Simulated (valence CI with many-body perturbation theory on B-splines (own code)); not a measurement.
# Mc82+: calculated level list

Calculated by relativistic CI+MBPT: five valence electrons over a frozen Dirac-Fock core [Ar] 3d10, a basis of 11 s, 11 p, 10 d, 8 f, 5 g, 2 h functions for each j, with the one-electron correlation potential Σ1, the two-electron term Σ2, the three-electron term Σ3, Breit, model QED; selected CI, second order for the rest, scaled by the run's own slope (own B-spline code, finite nucleus).

No measured spectrum was set against this ion. As an estimate, large intervals hold to a few tenths of a per cent, small ones and those within an open d or f shell to about a per cent. Among the levels kept, up to 2300 cm⁻¹ of a level comes from second order outside the variational space, and about a tenth of that is noise between levels of different J, which matters for small intervals. The start configuration was taken from a lighter ion of the sequence.

Levels 46 to 90 of 172, with energies above the lowest level, (4s^2 4p1/2^2 4p3/2) J=3/2. "Leading %" is the weight of the configuration and term that name the level; weights of strongly mixed levels are sums over their largest components and can fall short. In the jj column 3d3/2^4 stands for four electrons in 3d with j = 3/2. Lifetimes count E1, E2, E3, M1 and M2 decay at the calculated energies, and are blank where another channel may lead or the interval is too uncertain; long ones can be off by a factor of two.

| No. | Configuration | Term | J | E (Ry) | Leading % | Lifetime | Leading jj |
| --- | --- | --- | --- | --- | --- | --- | --- |
| 46 | 4s2.4p.4d2 | 2H° | 9/2 | 141.89 | 42 | 1.96 ps | 4s^2 4p1/2 4d3/2 4d5/2 (72 %) |
| 47 | 4s2.4p.4d2 | 4F° | 5/2 | 141.89 | 18 | 285 fs | 4s^2 4p1/2 4d3/2 4d5/2 (84 %) |
| 48 | 4s2.4p.4d2 | 4D° | 3/2 | 142.35 | 39 | 289 fs | 4s^2 4p1/2 4d3/2 4d5/2 (94 %) |
| 49 | 4s2.4p.4d2 | 4P° | 1/2 | 142.57 | 49 | 325 fs | 4s^2 4p1/2 4d3/2 4d5/2 (99 %) |
| 50 | 4s.4p2.4d2 | 4F | 3/2 | 143.08 | 44 | 3.44 ps | 4s 4p1/2^2 4d3/2^2 (99 %) |
| 51 | 4s2.4p2.4f | 2G° | 7/2 | 143.57 | 49 | 307 fs | 4s^2 4p1/2 4p3/2 4f5/2 (83 %) |
| 52 | 4s2.4p2.4f | 4G° | 5/2 | 143.59 | 40 | 342 fs | 4s^2 4p1/2 4p3/2 4f5/2 (83 %) |
| 53 | 4s2.4p2.4f | 4F° | 3/2 | 143.75 | 70 | 392 fs | 4s^2 4p1/2 4p3/2 4f5/2 (96 %) |
| 54 | 4s2.4p2.4f | 2F° | 7/2 | 143.78 | 18 | 25.6 fs | 4s^2 4p1/2 4p3/2 4f5/2 (53 %) |
| 55 | 4s.4p2.4d2 | 4F | 5/2 | 143.85 | 22 | 2.79 ps | 4s 4p1/2^2 4d3/2^2 (99 %) |
| 56 | 4s2.4p2.4f | 2F° | 5/2 | 143.97 | 38 | 35.4 fs | 4s^2 4p1/2 4p3/2 4f5/2 (64 %) |
| 57 | 4s2.4p2.4f | 2D° | 3/2 | 144.84 | 43 | 57.0 fs | 4s^2 4p1/2 4p3/2 4f5/2 (78 %) |
| 58 | 4s.4p2.4d2 | 4P | 1/2 | 144.87 | 42 | 2.81 ps | 4s 4p1/2^2 4d3/2^2 (99 %) |
| 59 | 4s2.4p2.4f | 2H° | 9/2 | 144.98 | 40 | 222 fs | 4s^2 4p1/2 4p3/2 4f5/2 (70 %) |
| 60 | 4s2.4p2.4f | 2P° | 1/2 | 145.25 | 65 | 517 fs | 4s^2 4p1/2 4p3/2 4f5/2 (99 %) |
| 61 | 4s2.4p2.4f | 2F° | 5/2 | 145.29 | 18 | 18.3 fs | 4s^2 4p1/2 4d3/2 4d5/2 (59 %) |
| 62 | 4s2.4p.4d2 | 2P° | 3/2 | 145.44 | 22 | 15.1 fs | 4s^2 4p1/2 4d3/2 4d5/2 (76 %) |
| 63 | 4s2.4p.4d2 | 2F° | 7/2 | 146.13 | 21 | 24.3 fs | 4s^2 4p1/2 4d3/2 4d5/2 (50 %) |
| 64 | 4s2.4p2.4f | 4F° | 9/2 | 148.30 | 45 | 922 fs | 4s^2 4p1/2 4p3/2 4f7/2 (99 %) |
| 65 | 4s2.4p2.4f | 2G° | 7/2 | 148.49 | 41 | 394 fs | 4s^2 4p1/2 4p3/2 4f7/2 (93 %) |
| 66 | 4s2.4p2.4f | 2D° | 5/2 | 148.58 | 47 | 984 fs | 4s^2 4p1/2 4p3/2 4f7/2 (98 %) |
| 67 | 4s2.4p2.4f | 2H° | 11/2 | 148.85 | 66 | 1.09 ps | 4s^2 4p1/2 4p3/2 4f7/2 (100 %) |
| 68 | 4s2.4p2.4f | 2F° | 7/2 | 148.88 | 72 | 994 fs | 4s^2 4p1/2 4p3/2 4f7/2 (96 %) |
| 69 | 4s2.4p2.4f | 2G° | 9/2 | 149.00 | 70 | 1.16 ps | 4s^2 4p1/2 4p3/2 4f7/2 (95 %) |
| 70 | 4s2.4p2.4f | 2F° | 5/2 | 149.73 | 50 | 628 fs | 4s^2 4p1/2 4p3/2 4f7/2 (98 %) |
| 71 | 4s2.4p2.4f | 2P° | 3/2 | 149.88 | 54 | 874 fs | 4s^2 4p1/2 4p3/2 4f7/2 (97 %) |
| 72 | 4s2.4p2.5s | 4P | 1/2 | 154.57 | 45 | 9.80 fs | 4s^2 4p1/2^2 5s (100 %) |
| 73 | 4s.4p2.4d2 | 4F | 7/2 | 157.80 | 21 | 727 fs | 4s 4p1/2^2 4d3/2 4d5/2 (80 %) |
| 74 | 4s2.4p.4d2 | 4D° | 7/2 | 157.81 | 39 | 160 fs | 4s^2 4p1/2 4d5/2^2 (96 %) |
| 75 | 4s.4p2.4d2 | 4F | 5/2 | 158.03 | 15 | 481 fs | 4s 4p1/2^2 4d3/2 4d5/2 (84 %) |
| 76 | 4s2.4p.4d2 | 2G° | 9/2 | 158.07 | 37 | 184 fs | 4s^2 4p1/2 4d5/2^2 (98 %) |
| 77 | 4s.4p2.4d2 | 2G | 9/2 | 158.19 | 17 | 2.08 ps | 4s 4p1/2^2 4d3/2 4d5/2 (66 %) |
| 78 | 4s2.4p.4d2 | 2P° | 3/2 | 158.22 | 29 | 171 fs | 4s^2 4p1/2 4d5/2^2 (98 %) |
| 79 | 4s2.4p.4d2 | 2F° | 5/2 | 158.38 | 39 | 184 fs | 4s^2 4p1/2 4d5/2^2 (98 %) |
| 80 | 4s.4p2.4d2 | 4P | 3/2 | 158.49 | 26 | 395 fs | 4s 4p1/2^2 4d3/2 4d5/2 (94 %) |
| 81 | 4s.4p2.4d2 | 2G | 7/2 | 158.98 | 14 | 191 fs | 4s 4p1/2^2 4d3/2 4d5/2 (76 %) |
| 82 | 4s.4p2.4d2 | 2F | 5/2 | 159.34 | 22 | 211 fs | 4s 4p1/2^2 4d3/2 4d5/2 (85 %) |
| 83 | 4s.4p3.4f | 4D | 3/2 | 159.44 | 13 | 368 fs | 4s 4p1/2^2 4p3/2 4f5/2 (51 %) |
| 84 | 4s2.4p.4d2 | 2P° | 1/2 | 159.50 | 69 | 179 fs | 4s^2 4p1/2 4d5/2^2 (99 %) |
| 85 | 4s.4p3.4f | 4F | 5/2 | 159.74 | 18 | 298 fs | 4s 4p1/2^2 4p3/2 4f5/2 (78 %) |
| 86 | 4s.4p3.4f | 4F | 7/2 | 159.74 | 17 | 216 fs | 4s 4p1/2^2 4p3/2 4f5/2 (80 %) |
| 87 | 4s.4p3.4f | 4D | 1/2 | 159.98 | 60 | 444 fs | 4s 4p1/2^2 4p3/2 4f5/2 (99 %) |
| 88 | 4s.4p3.4f | 4D | 3/2 | 160.23 | 18 | 325 fs | 4s 4p1/2^2 4d3/2 4d5/2 (52 %) |
| 89 | 4s.4p2.4d2 | 2P | 1/2 | 160.26 | 34 | 342 fs | 4s 4p1/2^2 4d3/2 4d5/2 (98 %) |
| 90 | 4s.4p3.4f | 4G | 9/2 | 160.98 | 17 | 221 fs | 4s 4p1/2^2 4p3/2 4f5/2 (63 %) |

Where two levels of one J and parity lie close, their mixing, g and order are uncertain.

Run time: the calculation behind this took 4.6 min of wall time on one thread of Arm Neoverse V1. The host was shared, so the time is rough.
